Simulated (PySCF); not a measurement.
# Frontier orbitals and the lowest excitations

Compound: Cu(CO)(CF3), C2CuF3O (singlet state).
Cartesian coordinates in Å at the PBE0-D3(BJ)/def2-SVP level; atoms count from 1:
```
atom  x, y, z in Å
Cu1   -0.0061   -0.0120    0.6614
C2    -0.0342   -0.0057    2.5033
O3    -0.0530    0.0018    3.6303
C4     0.0333   -0.0205   -1.3095
F5    -0.5623    1.0594   -1.8744
F6    -0.5798   -1.0928   -1.8690
F7     1.2940   -0.0323   -1.8107
```

Method used: TDDFT wB97X-D/def2-SVPD, vertical, gas phase, core orbitals frozen in the response (PySCF 2.14.0, density-fitted response routines).

Kohn–Sham orbitals with the atoms that hold most of them (Löwdin shares over 4%, at most four atoms; ? is withheld):

| orbital | ε (eV) | atoms |
| --- | --- | --- |
| HOMO-3 | -11.83 | Cu1 99% |
| HOMO-2 | -11.83 | Cu1 99% |
| HOMO-1 | -11.66 | ? |
| HOMO | -9.27 | ? |
| LUMO | -1.21 | C2 48%, O3 29%, Cu1 21% |
| LUMO+1 | -1.21 | C2 48%, O3 29%, Cu1 21% |
| LUMO+2 | 1.42 | Cu1 79%, C2 9%, O3 6% |

(1) Give the leading atoms of the HOMO.

(2) Give the leading atoms of the HOMO-1.

Results:

(1) C4 (bonded to Cu and 3 F) 33%; Cu1 (bonded to 2 C) 26%; F7 (bonded to C) 13%; F5 (bonded to C) 12%. By element: carbon 33% or more, copper 26%, fluorine 25% or more.

(2) Cu1 (bonded to 2 C) 76%; C2 (bonded to Cu and O) 7%; C4 (bonded to Cu and 3 F) 4%. By element: copper 76%, carbon 12%.

Within 0.005 eV of a neighbour in this list lie HOMO-3/HOMO-2 and LUMO/LUMO+1 (point group found: C3v); within a degenerate set the shares of single atoms can hang on how the components are chosen.

Q: How does S1 compare with the orbital gap of 8.06 eV?

A: S1 is at 3.68 eV (f = 0.024), 4.38 eV below the gap, made of HOMO→LUMO/LUMO+1 (89%), HOMO-1→LUMO/LUMO+1 (10%). S1/S2 lie within about 0.01 eV of each other. Without the coupling terms of the response equations the lowest excitation would equal the gap.

For S1 the Löwdin share of copper is 26% in HOMO and 21% in LUMO.

Next come S2 at 3.69 eV (f 0.024), HOMO→LUMO/LUMO+1 (89%), HOMO-1→LUMO/LUMO+1 (10%); S3 at 4.90 eV (f 0.0000), HOMO-3/HOMO-2→LUMO/LUMO+1 (99%); S4 at 4.90 eV (f 0.0000), HOMO-3/HOMO-2→LUMO/LUMO+1 (98%); S5 at 5.02 eV (f 0.0000), HOMO-4→LUMO/LUMO+1 (50%), HOMO-5→LUMO/LUMO+1 (48%).

Orbitals of the list HOMO-3 to LUMO+2 that lie within 0.01 eV of each other are written together with a slash and their weights summed (≥ marks a lower bound); for degenerate orbitals outside that list single weights are arbitrary.

Löwdin shares depend on the basis, the more so with diffuse functions.

Cost: the TDDFT wB97X-D/def2-SVPD run behind this (7 atoms in its input) took 62 s of wall time on one thread of Arm Neoverse N1, with a peak memory of 0.8 GiB. The host was shared with other jobs, which can slow a run.
